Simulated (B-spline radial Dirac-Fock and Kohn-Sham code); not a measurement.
## X-ray scattering factor of Rn⁴⁰⁺

System: Rn⁴⁰⁺ in the configuration [Kr] 4d10.

Input of the calculation (task.json; shells as n, l, electrons):

```json
{"items": [{
  "Z": 86,
  "q": 40,
  "cfg": [[1, 0, 2], [2, 0, 2], [2, 1, 6], [3, 0, 2], [3, 1, 6], [3, 2, 10], [4, 0, 2], [4, 1, 6], [4, 2, 10]],
  "A": 222,
  "rrms": 5.6915,
  "do": ["scatter"],
  "s": [0.0, 0.05, 0.1, 0.15, 0.2, 0.25, 0.3, 0.35, 0.4, 0.45, 0.5, 0.6, 0.7, 0.8, 0.9, 1.0, 1.1, 1.2, 1.4, 1.6, 1.8, 2.0, 2.5, 3.0, 3.5, 4.0, 5.0, 6.0],
  "pz": [0, 0.1, 0.2, 0.3, 0.4, 0.5, 0.6, 0.8, 1.0, 1.2, 1.4, 1.6, 1.8, 2.0, 2.5, 3.0, 4.0, 5.0, 7.0, 10.0, 15.0, 20.0, 30.0, 40.0, 60.0, 100.0],
  "hv_scatter": [2000, 5000, 8047.8, 20000, 30000, 50000, 500000, 1000000]
}]}
```

Run with: `python xray_run.py task.json out`

These are calculated numbers from a radial B-spline solver; the model is Dirac-Fock densities. f₀ is the Fourier transform of the spherical electron density, S the Waller-Hartree incoherent function, and s = sin θ/λ.

| s (Å⁻¹) | f₀ | S |
| --- | --- | --- |
| 0 | 46.000 | 0.000 |
| 0.05 | 45.944 | 0.046 |
| 0.1 | 45.776 | 0.182 |
| 0.15 | 45.498 | 0.406 |
| 0.2 | 45.114 | 0.714 |
| 0.25 | 44.628 | 1.100 |
| 0.3 | 44.045 | 1.557 |
| 0.35 | 43.371 | 2.077 |
| 0.4 | 42.614 | 2.654 |
| 0.45 | 41.783 | 3.276 |
| 0.5 | 40.885 | 3.937 |
| 0.6 | 38.925 | 5.339 |
| 0.7 | 36.811 | 6.801 |
| 0.8 | 34.615 | 8.274 |
| 0.9 | 32.406 | 9.726 |
| 1 | 30.245 | 11.138 |
| 1.1 | 28.182 | 12.502 |
| 1.2 | 26.252 | 13.816 |
| 1.4 | 22.883 | 16.306 |
| 1.6 | 20.206 | 18.626 |
| 1.8 | 18.153 | 20.772 |
| 2 | 16.584 | 22.728 |
| 2.5 | 13.821 | 26.724 |
| 3 | 11.585 | 29.648 |
| 3.5 | 9.521 | 31.897 |
| 4 | 7.795 | 33.731 |
| 5 | 5.660 | 36.588 |
| 6 | 4.684 | 38.700 |

f₀ starts at the number of electrons, 46, and has fallen to half at s ≈ 1.39 Å⁻¹. The sum of ⟨r²⟩ over the electrons is 3.051 bohr².
